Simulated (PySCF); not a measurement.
F₄Ga₂H₂, neutral, multiplicity 1. Atoms are numbered in the order given.

```xyz
8

Ga    -0.4206     1.4245     0.0000
Ga     0.4206    -1.4245     0.0000
H     -1.8897     1.8714     0.0000
F      1.0248     2.3972     0.0000
F      0.0000     0.0000     1.2255
H      1.8897    -1.8714     0.0000
F      0.0000     0.0000    -1.2255
F     -1.0248    -2.3972     0.0000
```
Charge 0, spin multiplicity 1.

Geometry optimised at PBE0-D3(BJ)/def2-SVP. The isomer is the one that the SMILES or the coordinates give; other isomers of the formula were not compared.

These are B3LYP/def2-TZVP in PySCF values and carry that method's errors.

Atomic charges (e):

```tsv
atom	Mulliken	IAO	Löwdin
Ga1	0.76	1.13	0.16
Ga2	0.76	1.13	0.16
H3	-0.04	-0.13	-0.07
F4	-0.38	-0.53	-0.11
F5	-0.35	-0.48	0.03
H6	-0.04	-0.13	-0.07
F7	-0.35	-0.48	0.03
F8	-0.38	-0.53	-0.11
```
